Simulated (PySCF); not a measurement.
PySCF input:

```python
from pyscf import gto, scf, dft

mol = gto.M(
    atom='''
    O     0.29003508    0.10104762   -1.12736676
    O     0.32920390    0.08660056    0.41850184
    H     1.21176731    0.36559278   -1.28986981
    O    -0.77070989   -0.23334728    0.87009864
    ''',
    basis='def2-tzvpd',
    charge=0,
    spin=1,
    verbose=4,
)

mf = dft.UKS(mol, xc='pw6b95').density_fit(auxbasis='def2-universal-jkfit')
mf.grids.level = 3
mf.conv_tol = 1e-9
mf.max_cycle = 100
mf.max_memory = 1500
mf.kernel()
if not mf.converged:
    mf = mf.newton()
    mf.kernel(mf.make_rdm1())
for _ in range(2):
    mo, _, stable, _ = mf.stability(return_status=True)
    if stable:
        break
    mf.kernel(mf.make_rdm1(mo, mf.mo_occ))
mf.analyze()
```

Q: What final total energy does it print?

A: -226.40198 Eh (PW6B95/def2-TZVPD).

It need not be the lowest isomer of its formula.
